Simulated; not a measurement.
Removal energies from the tennessine ion Ts12+, [Rn] 5f14 6d(3/2: 4, 5/2: 1), by Delta-SCF beside the eigenvalue of the level emptied. Calculated with a radial shooting solver on a logarithmic mesh with Libxc functionals: Dirac Kohn-Sham, relativistic LDA (MacDonald-Vosko exchange, VWN5 correlation), spin-unpolarised, spherical densities, finite nucleus; Fermi nuclear charge, rms radius of each element as measured or else 0.836 A^(1/3) + 0.57 fm. Sub-shells are occupied by j as written (lower j first in brackets).

| removed from | final configuration | Delta-SCF (eV) | -eigenvalue (eV) |
|---|---|---|---|
| 6d5/2 | [Rn] 5f14 6d(3/2: 4, 5/2: 0) | 201.99 | 192.76 |
| 6d3/2 | [Rn] 5f14 6d(3/2: 3, 5/2: 1) | 210.81 | 201.23 |
| 6p3/2 | [Hg] 5f14 6p(1/2: 2, 3/2: 3) 6d(3/2: 4, 5/2: 1) | 272.04 | 261.44 |
| 5f7/2 | [Rn] 5f(5/2: 6, 7/2: 7) 6d(3/2: 4, 5/2: 1) | 329.95 | 314.77 |

Time and hardware: 5 timed runs behind this took 0.26 to 0.28 s of wall time each (median 0.27 s), on one thread (processor not recorded).
